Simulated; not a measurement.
Species: Th69+. Configuration: [Ar] 3d3.

Method: scalar-relativistic Kohn-Sham, r2SCAN, spin-polarised, spherical densities, finite nucleus; open shells are filled with parallel spins first (spin-orbit coupling, left out, can overturn this in heavy ions); meta-GGA in the generalised Kohn-Sham scheme; Fermi nuclear charge, rms radius 5.7848 fm; computed with a radial shooting solver on a logarithmic mesh with Libxc functionals.

Energy parts (eV):
part                       energy
total                  -575470.54
kinetic                 690473.55
electron-nucleus      -1322526.23
Hartree                  63443.40
exchange-correlation     -6861.27

Orbitals (lengths in bohr, moments of r in powers of bohr):
orbital,occ.,eigenvalue (eV),<1/r>
1s up,1,-115469.9,117.9
1s down,1,-115469.9,117.9
2s up,1,-25745.72,27.97
2s down,1,-25719.15,28.00
2p up,3,-22434.00,23.62
2p down,3,-22411.72,23.65
3s up,1,-9876.428,10.88
3s down,1,-9845.583,10.85
3p up,3,-8923.728,9.657
3p down,3,-8893.035,9.629
3d up,3,-8190.639,8.982
3d down,0,-8150.298,8.966

The highest occupied level is 3d up at -8190.6 eV. The density falls to 0.001 e/bohr^3 at r = 0.49 bohr. The electron density at the nucleus is 5.696e+06 e/bohr^3 (large components only). The spin density at the nucleus is -133.1 e/bohr^3 (1s -17.6, 2s -706.2, 3s 590.7). Summed over all electrons, <r^2> = 0.2898 bohr^2, which gives a Langevin (diamagnetic) susceptibility term of -0.23 x 10^-6 cm^3/mol. For comparison, the ionisation energy in NIST's Atomic Spectra Database is 8350 eV (theoretical). In exact Kohn-Sham theory the highest level is minus the ionisation energy, but local and semilocal functionals leave it too shallow, through self-interaction and a potential that decays too fast; potentials with the right tail come closer.

Cost: the run behind this took 0.08 s (wall time) on one thread (processor not recorded).
